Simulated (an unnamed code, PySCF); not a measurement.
C3H5FOSi, SMILES FC[Si@H](C#C)O. Atoms are numbered in the order given.

```xyz
11

C      2.5246     0.6603    -0.8443
C      1.3362     0.5479    -0.6056
Si    -0.4545     0.3778    -0.2377
O     -1.0030     1.6674     0.6584
C     -0.7572    -1.1305     0.8551
F     -0.4368    -2.2770     0.1573
H      3.5753     0.7543    -1.0565
H     -1.1715     0.2394    -1.5362
H     -0.7625     2.5490     0.3596
H     -1.8159    -1.1740     1.1682
H     -0.1447    -1.0743     1.7721
```

Geometry optimised at PBE0-D3(BJ)/def2-SVP. The structure was generated by enumeration; whether it is a known compound was not checked. One conformer was computed; it need not be the lowest.

Two levels are set side by side: PBE-D3(BJ)/def2-SVP (unnamed code) and PBE0-D3(BJ)/def2-SVP (unnamed code). Each level has its own optimised geometry; the coordinates shown are those of the second. Frequencies come from the Hessian of PySCF at each geometry. Differences are taken from unrounded values.

```json
[
 {"quantity": "mean bond length (Å)", "PBE0-D3(BJ)": "1.372", "PBE-D3(BJ)": "1.383", "PBE-D3(BJ) minus PBE0-D3(BJ)": "0.011"},
 {"quantity": "bond C1–C2 (Å)", "PBE0-D3(BJ)": "1.217", "PBE-D3(BJ)": "1.229", "PBE-D3(BJ) minus PBE0-D3(BJ)": "0.012"},
 {"quantity": "bond C2–Si3 (Å)", "PBE0-D3(BJ)": "1.836", "PBE-D3(BJ)": "1.841", "PBE-D3(BJ) minus PBE0-D3(BJ)": "0.004"},
 {"quantity": "bond Si3–O4 (Å)", "PBE0-D3(BJ)": "1.663", "PBE-D3(BJ)": "1.682", "PBE-D3(BJ) minus PBE0-D3(BJ)": "0.018"},
 {"quantity": "bond Si3–C5 (Å)", "PBE0-D3(BJ)": "1.887", "PBE-D3(BJ)": "1.900", "PBE-D3(BJ) minus PBE0-D3(BJ)": "0.013"},
 {"quantity": "bond C5–F6 (Å)", "PBE0-D3(BJ)": "1.380", "PBE-D3(BJ)": "1.395", "PBE-D3(BJ) minus PBE0-D3(BJ)": "0.015"},
 {"quantity": "bond C1–H7 (Å)", "PBE0-D3(BJ)": "1.076", "PBE-D3(BJ)": "1.083", "PBE-D3(BJ) minus PBE0-D3(BJ)": "0.007"},
 {"quantity": "bond Si3–H8 (Å)", "PBE0-D3(BJ)": "1.490", "PBE-D3(BJ)": "1.501", "PBE-D3(BJ) minus PBE0-D3(BJ)": "0.012"},
 {"quantity": "bond O4–H9 (Å)", "PBE0-D3(BJ)": "0.961", "PBE-D3(BJ)": "0.973", "PBE-D3(BJ) minus PBE0-D3(BJ)": "0.011"},
 {"quantity": "bond C5–H10 (Å)", "PBE0-D3(BJ)": "1.105", "PBE-D3(BJ)": "1.114", "PBE-D3(BJ) minus PBE0-D3(BJ)": "0.010"},
 {"quantity": "bond C5–H11 (Å)", "PBE0-D3(BJ)": "1.104", "PBE-D3(BJ)": "1.114", "PBE-D3(BJ) minus PBE0-D3(BJ)": "0.009"},
 {"quantity": "highest harmonic wavenumber (cm⁻¹)", "PBE0-D3(BJ)": "3937", "PBE-D3(BJ)": "3767", "PBE-D3(BJ) minus PBE0-D3(BJ)": "-170"},
 {"quantity": "mean harmonic wavenumber (cm⁻¹)", "PBE0-D3(BJ)": "1179", "PBE-D3(BJ)": "1135", "PBE-D3(BJ) minus PBE0-D3(BJ)": "-44"},
 {"quantity": "zero-point energy (kcal/mol)", "PBE0-D3(BJ)": "45.50", "PBE-D3(BJ)": "43.80", "PBE-D3(BJ) minus PBE0-D3(BJ)": "-1.70"}
]
```

Exact exchange shortens and stiffens bonds; PBE has none. Differences between two approximate levels are no errors against the true value.
